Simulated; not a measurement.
Lr III, 101 electrons, occupied as [Rn] 5f14 7s1. All-electron calculation, scalar-relativistic Kohn-Sham, PBE, spin-polarised, spherical densities, finite nucleus; open shells are filled with parallel spins first (spin-orbit coupling, left out, can overturn this in heavy ions); Fermi nuclear charge, rms radius 5.95 fm (estimated from 0.836 A^(1/3) + 0.57 fm). Program: a radial shooting solver on a logarithmic mesh with Libxc functionals.

Local quantities along the radius. ELF = 1/(1 + alpha^2) is the electron localisation function; alpha = (tau - tau_W)/tau_unif compares the Pauli kinetic energy density with that of the uniform gas (summed over spins). tau is taken from the large components.

```
   r/bohr * ELF (the largest magnitude, 1, reaches the edge; | marks zero)
0.0007788 |                                                      *
 0.001064 |                                                      *
 0.001453 |                                                      *
 0.001986 |                                                      *
 0.002713 |                                                      *
 0.003736 |                                                      *
 0.005104 |                                                     *
 0.006973 |                                                  *
 0.009526 |                                       *
  0.01301 |                      *
  0.01792 |                   *
  0.02448 |                               *
  0.03345 |                                        *
  0.04569 |                                 *
  0.06243 |                  *
  0.08528 |                              *
   0.1174 |                                    *
   0.1604 |                  *
   0.2192 |                               *
   0.2995 |                                    *
   0.4091 |               *
   0.5589 |                               *
   0.7697 |                              *
    1.052 |                         *
    1.437 |                           *
    1.962 |                 *
    2.681 |         *
    3.663 |                           *
    5.044 |                                               *
    6.891 |                                                 *
```

On this mesh the ELF has minima near r = 0.015, 0.062, 0.16, 0.41, 1.1, 2.7 bohr, which separate the shells, and maxima near 0.033 (0.75), 0.10 (0.69), 0.26 (0.70), 0.66 (0.64), 1.4 (0.51), 5.9 (0.92).

The calculation behind this took 0.35 s on one thread (processor not recorded).
